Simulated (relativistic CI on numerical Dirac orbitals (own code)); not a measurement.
# Radial parameters of Mt⁵⁴⁺

Method of calculation: Dirac-Coulomb-Breit CI, KLI orbitals optimised for each configuration, a model potential for QED, unscaled Slater integrals (own radial code, finite nucleus).

Slater integrals F^k, G^k are unscaled and averaged over j, outside the closed core [Ar] 3d10; ζ comes from projecting the Hamiltonian with its Breit term on Σ l·s of the shell.

- 4s2 4p6 4d10 4f9: F^2(4f,4f) = 437590, F^4(4f,4f) = 286870, F^6(4f,4f) = 210330, ζ(4f) = 80379 cm⁻¹; <r>(4f) = 0.2428, <r^2>(4f) = 0.06702 (bohr units).
- 4s2 4p6 4d9 4f10: ζ(4d) = 377410, F^2(4f,4f) = 437050, F^4(4f,4f) = 286480, F^6(4f,4f) = 210040, F^2(4d,4f) = 384080, F^4(4d,4f) = 248970, G^1(4d,4f) = 385490, G^3(4d,4f) = 267810, G^5(4d,4f) = 197340, ζ(4f) = 79942 cm⁻¹; <r>(4d) = 0.2615, <r^2>(4d) = 0.07842, <r>(4f) = 0.2431, <r^2>(4f) = 0.06716 (bohr units).
- 4s2 4p5 4d10 4f10: ζ(4p) = 3.6556e+06, F^2(4f,4f) = 437120, F^4(4f,4f) = 286530, F^6(4f,4f) = 210080, F^2(4p,4f) = 395280, G^2(4p,4f) = 313720, G^4(4p,4f) = 229740, ζ(4f) = 79787 cm⁻¹; <r>(4p) = 0.2542, <r^2>(4p) = 0.07383, <r>(4f) = 0.243, <r^2>(4f) = 0.06714 (bohr units).

Averages of the first 8 configurations, taken without configuration mixing, which lowers the lowest level and can move excited configurations by several eV; other configurations of the list can lie among them:

```tsv
Configuration	Parity	States	Average energy above the lowest level (eV)
4s2 4p6 4d10 4f9	odd	2002	90.6
4s2 4p6 4d9 4f10	even	10010	601.2
4s2 4p5 4d10 4f10	odd	6006	1255.8
4s2 4p6 4d10 4f7 5s2	odd	3432	1139.2
4s 4p6 4d10 4f10	even	2002	1942.9
4p6 4d10 4f11	odd	364	3799.9
4p6 4d10 4f10 5s	even	2002	4317.9
4p6 4d10 4f9 5s2	odd	2002	4853.7
```

Run time: the calculation behind this took 1.7 s of wall time on one thread (processor not recorded).
